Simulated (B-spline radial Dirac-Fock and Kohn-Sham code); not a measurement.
# X-ray lines that fill the L3 vacancy in Np

System: the free neptunium atom, [Rn] 5f4 6d1 7s2.

Method: independent-particle rates on relativistic LDA orbitals of the hole state (multipoles up to L = 3, Coulomb Auger matrix elements, transition energies from Dirac-Fock). Computed with a radial finite-basis atomic code.

```
        line  multipole  energy (eV)  rate (s⁻¹)  share (%)  tabulated share (%)
  Lℓ (L3-M1)         E1      11861.3    2.63e+14       4.60                 4.71
       L3-M2         E2      12237.3    3.41e+12     0.0596                    –
       L3-M3         E2      13167.5    3.10e+12     0.0542                    –
 Lα2 (L3-M4)         E1      13757.4    4.38e+14       7.65                 7.63
 Lα1 (L3-M5)         E1      13942.5    3.84e+15       67.2                 67.0
 Lβ6 (L3-N1)         E1      16101.2    6.77e+13       1.18                 1.21
Lβ15 (L3-N4)         E1      16789.4    8.75e+13       1.53                 1.55
 Lβ2 (L3-N5)         E1      16834.5    8.04e+14       14.1                 14.2
       L3-N6         E2      17193.9    1.19e+12     0.0209                    –
       L3-N7         E2      17205.3    6.59e+12      0.115                    –
 Lβ7 (L3-O1)         E1      17266.1    1.76e+13      0.307                0.309
       L3-O4         E1      17496.8    1.71e+13      0.299                    –
 Lβ5 (L3-O5)         E1      17505.6    1.57e+14       2.75                    –
       L3-P1         E1      17558.0    3.65e+12     0.0639                    –
       L3-P5         E1      17611.1    1.31e+12     0.0230                    –
```

The listed lines hold 99.9 % of the radiative rate. The radiative width is 3.76 eV in the length form and 3.82 eV in the velocity form; the two differ because the transition energies are not eigenvalue differences of the potential that gave the orbitals. Tabulated shares: Scofield radiative rates as tabulated in xraylib 4.2.
